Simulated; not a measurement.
All-electron atom: Hs4+ in [Rn] 5f14 6d2 7s2 (not the ground configuration).

Method: scalar-relativistic Kohn-Sham, r2SCAN, spin-polarised, spherical densities, finite nucleus; open shells are filled with parallel spins first (spin-orbit coupling, left out, can overturn this in heavy ions); meta-GGA in the generalised Kohn-Sham scheme; Fermi nuclear charge, rms radius 5.97 fm (estimated from 0.836 A^(1/3) + 0.57 fm); computed with a radial shooting solver on a logarithmic mesh with Libxc functionals.

Energy parts (eV):
part                       energy
total                 -1157214.80
kinetic                1486437.34
electron-nucleus      -3038650.77
Hartree                 412260.82
exchange-correlation    -17262.19

Orbitals (lengths in bohr, moments of r in powers of bohr):
| orbital | occ. | eigenvalue (eV) | <r^2> |
|---|---|---|---|
| 1s down | 1 | -174350.0 | 0.0001598 |
| 1s up | 1 | -174350.0 | 0.0001598 |
| 2s up | 1 | -34944.84 | 0.002333 |
| 2s down | 1 | -34944.72 | 0.002333 |
| 2p up | 3 | -26932.28 | 0.002341 |
| 2p down | 3 | -26932.18 | 0.002341 |
| 3s up | 1 | -9318.648 | 0.01509 |
| 3s down | 1 | -9318.636 | 0.01509 |
| 3p up | 3 | -7163.389 | 0.01763 |
| 3p down | 3 | -7163.374 | 0.01763 |
| 3d up | 5 | -5746.856 | 0.01499 |
| 3d down | 5 | -5746.795 | 0.01499 |
| 4s up | 1 | -2645.187 | 0.06765 |
| 4s down | 1 | -2645.119 | 0.06765 |
| 4p up | 3 | -1945.201 | 0.08376 |
| 4p down | 3 | -1945.156 | 0.08376 |
| 4d up | 5 | -1403.119 | 0.09044 |
| 4d down | 5 | -1403.053 | 0.09044 |
| 4f up | 7 | -885.1566 | 0.08290 |
| 4f down | 7 | -885.0860 | 0.08290 |
| 5s up | 1 | -693.1357 | 0.2673 |
| 5s down | 1 | -692.9128 | 0.2674 |
| 5p up | 3 | -464.7218 | 0.3528 |
| 5p down | 3 | -464.5473 | 0.3530 |
| 5d up | 5 | -270.8692 | 0.4598 |
| 5d down | 5 | -270.7300 | 0.4597 |
| 6s up | 1 | -154.7823 | 1.170 |
| 6s down | 1 | -154.0362 | 1.157 |
| 6p up | 3 | -95.8816 | 1.799 |
| 6p down | 3 | -94.2068 | 1.773 |
| 5f up | 7 | -92.2455 | 0.7443 |
| 5f down | 7 | -91.9096 | 0.7363 |
| 6d up | 2 | -48.5699 | 3.294 |
| 6d down | 0 | -46.4017 | 3.348 |
| 7s up | 1 | -45.5315 | 5.539 |
| 7s down | 1 | -44.1336 | 5.771 |
| 7p up | 0 | -31.0772 | 8.657 |
| 7p down | 0 | -30.3552 | 8.458 |
| 6f up | 0 | -18.0958 | 10.91 |
| 6f down | 0 | -15.8864 | 9.171 |

The highest occupied level is 7s down at -44.134 eV. The configuration is held as typed, so some empty levels lie below it. The spin density at the nucleus is 37.1 e/bohr^3 (1s 0.5, 2s -8.6, 3s 4.6, 4s 9.6, 5s 0.4, 6s -134.8, 7s 165.4). Spin moment in Bohr magnetons: 2.

Run time: the calculation behind this took 0.46 s of wall time on one thread (processor not recorded).
